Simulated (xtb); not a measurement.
xtb input:

```bash
xtb mol.xyz --gfn 2 --ohess tight --chrg 0 --uhf 0
```
mol.xyz:
```
3

F     -0.98931872    -0.34536576     0.05161919
C      0.00794372     0.55672390     0.02198003
F      1.07278554    -0.23173754    -0.01006888
```

Q: What final total energy does it print?

A: -11.48553 Eh (GFN2-xTB).
